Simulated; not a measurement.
Isolated molecules relaxed with PBE0-D4/def2-TZVP; ΔE leaves out vibrations. CCSD(T)/CBS is the MP2 limit (def2-TZVPP, def2-QZVPP) plus CCSD(T) − MP2 in def2-TZVPP, frozen cores. Functionals use def2-TZVPP. B3LYP here is the variant with VWN-RPA as its local correlation; programs differ in this. def2 core potentials past Kr. For In outer-core shells are correlated without core-valence functions, which leaves a few kJ/mol of doubt a bond. Scalar relativity is left out up to krypton. One conformer a species, not always the lowest.

Consider the redistribution: `[Cl][In]([Cl])[Cl]` + `[CH3][Zn][CH2]S` → `[SH][In]([Cl])[Cl]` + `[CH3][Zn][CH2]Cl`.

```tsv
level	ΔE (kJ/mol)
PBE0-D4	26.4
B3LYP-D4	25.7
PBE0	26.1
B3LYP	25.1
MP2/def2-TZVPP	27.8
CCSD(T)/def2-TZVPP	27.0
MP2/def2-QZVPP	28.6
HF/CBS(def2)	34.9
```

What does CCSD(T)/CBS give? (Best estimate.)

The calculation gave: +27.7 kJ/mol. The listed levels differ from it by -1.3, -2.0, -1.6, -2.6, 0.1, -0.7, 0.9, 7.2 kJ/mol.

Largest T1 diagnostic among the species: 0.013.

In def2-TZVPP, CCSD(T) changes the Hartree–Fock value by −6.9 kJ/mol (the triples alone add −1.0 kJ/mol) and MP2 by −6.1 kJ/mol.

Wall times of runs on species here (4 to 10 atoms): PBE0-D4/def2-TZVPP single point (4 runs), 1.9 to 5.5 s each on 2 to 4 threads; PBE0-D4/def2-TZVP vibrational analysis (2 runs), 45 s to 1.9 min each on 2 threads. They ran on AMD EPYC 7B13 or Arm Neoverse N1 (where recorded). Some hosts were shared with other jobs. The program was a development build.
